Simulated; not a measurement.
Values are calculated unless marked as measured or tabulated.
Sb3+, configuration [Kr] 4d10 5s2.

Level of theory: Dirac Kohn-Sham, RPBE, spin-unpolarised, spherical densities, finite nucleus; Fermi nuclear charge, rms radius 4.6802 fm (a radial shooting solver on a logarithmic mesh with Libxc functionals).

Energy parts (eV):
total: -176380.552
kinetic: 186117.346
electron-nucleus: -426871.407
Hartree: 69003.572
exchange-correlation: -4630.063

Orbitals (lengths in bohr, moments of r in powers of bohr; r(max) is where P^2 peaks; r(90%) holds 90 % of the orbital's charge):
1s1/2: occ. 2; eigenvalue (eV) -30314.60; <r> 0.02842; r(max) 0.01834; r(90%) 0.0511; <r^4> 3.125e-06
2s1/2: occ. 2; eigenvalue (eV) -4636.800; <r> 0.1222; r(max) 0.1038; r(90%) 0.189; <r^4> 0.0005386
2p1/2: occ. 2; eigenvalue (eV) -4339.418; <r> 0.1033; r(max) 0.07984; r(90%) 0.169; <r^4> 0.0003462
2p3/2: occ. 4; eigenvalue (eV) -4087.626; <r> 0.1087; r(max) 0.08445; r(90%) 0.177; <r^4> 0.0004097
3s1/2: occ. 2; eigenvalue (eV) -932.9604; <r> 0.3302; r(max) 0.3001; r(90%) 0.486; <r^4> 0.02375
3p1/2: occ. 2; eigenvalue (eV) -811.4579; <r> 0.3208; r(max) 0.2865; r(90%) 0.483; <r^4> 0.02292
3p3/2: occ. 4; eigenvalue (eV) -764.9853; <r> 0.3321; r(max) 0.2969; r(90%) 0.499; <r^4> 0.02613
3d3/2: occ. 4; eigenvalue (eV) -550.6535; <r> 0.3033; r(max) 0.2426; r(90%) 0.478; <r^4> 0.02197
3d5/2: occ. 6; eigenvalue (eV) -540.9955; <r> 0.3069; r(max) 0.2456; r(90%) 0.483; <r^4> 0.02289
4s1/2: occ. 2; eigenvalue (eV) -178.1724; <r> 0.7907; r(max) 0.7231; r(90%) 1.14; <r^4> 0.7410
4p1/2: occ. 2; eigenvalue (eV) -137.0904; <r> 0.8320; r(max) 0.7463; r(90%) 1.22; <r^4> 0.9590
4p3/2: occ. 4; eigenvalue (eV) -128.5120; <r> 0.8608; r(max) 0.7706; r(90%) 1.26; <r^4> 1.100
4d3/2: occ. 4; eigenvalue (eV) -63.4690; <r> 1.012; r(max) 0.8413; r(90%) 1.56; <r^4> 2.533
4d5/2: occ. 6; eigenvalue (eV) -62.2120; <r> 1.024; r(max) 0.8503; r(90%) 1.57; <r^4> 2.660
5s1/2: occ. 2; eigenvalue (eV) -38.6948; <r> 2.025; r(max) 1.810; r(90%) 2.92; <r^4> 31.15
5p1/2: occ. 0; eigenvalue (eV) -29.3919; <r> 2.325; r(max) 2.047; r(90%) 3.38; <r^4> 55.30
5p3/2: occ. 0; eigenvalue (eV) -28.3836; <r> 2.398; r(max) 2.115; r(90%) 3.48; <r^4> 62.17

The highest occupied level is 5s1/2 at -38.695 eV. The density falls to 0.001 e/bohr^3 at r = 3.46 bohr. The electron density at the nucleus is 2.091e+05 e/bohr^3. Summed over all electrons, <r^2> = 30.03 bohr^2, which gives a Langevin (diamagnetic) susceptibility term of -23.8 x 10^-6 cm^3/mol.

Cost: the calculation behind this took 0.15 s on one thread (processor not recorded).
